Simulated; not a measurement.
The bohrium ion Bh+, configuration [Rn] 5f14 6d(up 2.5, down 1.5) 7s2 (fractional occupations, a model configuration).

Calculated with a radial shooting solver on a logarithmic mesh with Libxc functionals: non-relativistic Kohn-Sham, PBE, spin-polarised, spherical densities, point nucleus; relativity is left out, which matters for an element this heavy.

Energy parts (eV):
| part | energy |
|---|---|
| total | -999715.34 |
| kinetic | 999543.89 |
| electron-nucleus | -2370212.81 |
| Hartree | 386129.87 |
| exchange-correlation | -15176.28 |

Orbitals (lengths in bohr, moments of r in powers of bohr; r(max) is where P^2 peaks; r(90%) holds 90 % of the orbital's charge):
| orbital | occ. | eigenvalue (eV) | <1/r> | r(max) | r(90%) | <r> |
|---|---|---|---|---|---|---|
| 1s down | 1 | -137480.5 | 106.4 | 0.009379 | 0.0251 | 0.01412 |
| 1s up | 1 | -137480.5 | 106.4 | 0.009379 | 0.0251 | 0.01412 |
| 2s up | 1 | -24596.16 | 25.40 | 0.05054 | 0.0899 | 0.05876 |
| 2s down | 1 | -24596.12 | 25.40 | 0.05054 | 0.0899 | 0.05876 |
| 2p up | 3 | -23917.60 | 25.46 | 0.03904 | 0.0796 | 0.04946 |
| 2p down | 3 | -23917.58 | 25.46 | 0.03904 | 0.0796 | 0.04946 |
| 3s up | 1 | -6523.688 | 10.14 | 0.1353 | 0.210 | 0.1446 |
| 3s down | 1 | -6523.676 | 10.14 | 0.1353 | 0.210 | 0.1446 |
| 3p up | 3 | -6180.332 | 10.11 | 0.1264 | 0.203 | 0.1366 |
| 3p down | 3 | -6180.320 | 10.11 | 0.1264 | 0.203 | 0.1366 |
| 3d up | 5 | -5538.503 | 10.08 | 0.09787 | 0.181 | 0.1177 |
| 3d down | 5 | -5538.483 | 10.08 | 0.09787 | 0.181 | 0.1177 |
| 4s up | 1 | -1791.490 | 4.733 | 0.2894 | 0.426 | 0.3005 |
| 4s down | 1 | -1791.471 | 4.733 | 0.2894 | 0.426 | 0.3005 |
| 4p up | 3 | -1624.449 | 4.666 | 0.2850 | 0.427 | 0.2978 |
| 4p down | 3 | -1624.428 | 4.666 | 0.2850 | 0.427 | 0.2978 |
| 4d up | 5 | -1310.753 | 4.538 | 0.2709 | 0.424 | 0.2895 |
| 4d down | 5 | -1310.727 | 4.538 | 0.2709 | 0.424 | 0.2895 |
| 4f up | 7 | -869.6153 | 4.350 | 0.2234 | 0.408 | 0.2686 |
| 4f down | 7 | -869.5908 | 4.350 | 0.2234 | 0.408 | 0.2686 |
| 5s up | 1 | -421.4494 | 2.301 | 0.5723 | 0.836 | 0.5955 |
| 5s down | 1 | -421.4030 | 2.301 | 0.5723 | 0.836 | 0.5955 |
| 5p up | 3 | -350.3262 | 2.217 | 0.5828 | 0.866 | 0.6121 |
| 5p down | 3 | -350.2807 | 2.216 | 0.5828 | 0.866 | 0.6121 |
| 5d up | 5 | -222.1068 | 2.031 | 0.6062 | 0.943 | 0.6540 |
| 5d down | 5 | -222.0575 | 2.032 | 0.6062 | 0.943 | 0.6540 |
| 6s up | 1 | -70.3142 | 0.9986 | 1.191 | 1.83 | 1.297 |
| 6s down | 1 | -69.8448 | 1.001 | 1.189 | 1.83 | 1.295 |
| 5f up | 7 | -62.5697 | 1.647 | 0.6641 | 1.20 | 0.7876 |
| 5f down | 7 | -62.4668 | 1.649 | 0.6640 | 1.20 | 0.7866 |
| 6p up | 3 | -48.7127 | 0.9018 | 1.279 | 2.04 | 1.425 |
| 6p down | 3 | -48.1709 | 0.9039 | 1.277 | 2.04 | 1.423 |
| 6d up | 2.5 | -16.6178 | 0.6612 | 1.584 | 2.90 | 1.928 |
| 6d down | 1.5 | -16.0163 | 0.6594 | 1.582 | 2.92 | 1.937 |
| 7s up | 1 | -11.3700 | 0.3763 | 2.921 | 4.74 | 3.300 |
| 7s down | 1 | -11.1074 | 0.3716 | 2.946 | 4.80 | 3.335 |

The highest occupied level is 7s down at -11.107 eV. The electron density at the nucleus is 8.887e+05 e/bohr^3. The density falls to 0.001 e/bohr^3 at r = 4.73 bohr. Spin moment in Bohr magnetons: 1. The spin density at the nucleus is -0.188 e/bohr^3 (1s -0.006, 2s -0.028, 3s -0.038, 4s 0.001, 5s 0.099, 6s -1.049, 7s 0.834). Summed over all electrons, <r^2> = 80.80 bohr^2, which gives a Langevin (diamagnetic) susceptibility term of -64 x 10^-6 cm^3/mol. Virial ratio -V/T = 2.00017.

Timing: the run behind this took 0.27 s (wall time) on one thread (processor not recorded).
